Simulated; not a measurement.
Basis sets compared for nido-2,3-C2B4H8 (F for H, site c on C) (C₂H₇B₄F). Total charge 0; singlet. Geometry B3LYP-D4/def2-SVP. The program on 4 threads of Arm Neoverse V1 on a shared host; times are rough, and most runs start from earlier orbitals.

```
atom    x (Å)    y (Å)    z (Å)
  B1   0.7214   0.8008   0.9183
  B2  -0.9268  -0.9397  -0.4564
  B3  -1.0034   0.3624   0.7783
  B4  -0.0878   0.6401  -0.6526
  C5   1.4098  -0.1224  -0.0877
  C6   0.5670  -1.0375  -0.7526
  F7   1.0295  -1.6476  -1.8518
  H8   2.4064   0.0588  -0.5003
  H9   1.1718   1.7658   1.4622
 H10  -1.8320  -1.3962  -1.0884
 H11  -1.9723   0.9216   1.1970
 H12  -0.1896   1.4057  -1.5613
 H13  -0.1026   0.1781   1.7633
 H14  -1.1914  -0.9901   0.8321
```

Another isomer (singlet) lies 1.58 eV lower at PBE0-D4/def2-TZVP; other spin states weren't run for this one.

Binding counts from free atoms (B doublet, C triplet, F doublet, H doublet) in the same basis, without a counterpoise term.

| level | functions | energy (Eh) | HOMO (eV) | LUMO (eV) | binding per atom (eV) | wall time |
| --- | --- | --- | --- | --- | --- | --- |
| PBE-D4/def2-SVP | 133 | -279.1055 | -6.83 | -1.27 | 4.37 | 1.3 s |
| PBE0-D4/def2-SVP | 133 | -279.1466 | -7.94 | -0.35 | 4.31 | 1.6 s |

Task: Estimate the rows for PBE-D4/def2-TZVP (with forces), PBE0-D4/def2-TZVP.

Result: 
```json
{"level": "PBE-D4/def2-TZVP (with forces)", "functions": "259", "energy (Eh)": "-279.4146", "HOMO (eV)": "-6.91", "LUMO (eV)": "-1.38", "binding per atom (eV)": "4.31", "wall time": "3.3 s"}
{"level": "PBE0-D4/def2-TZVP", "functions": "259", "energy (Eh)": "-279.4513", "HOMO (eV)": "-7.96", "LUMO (eV)": "-0.43", "binding per atom (eV)": "4.24", "wall time": "3.9 s"}
```
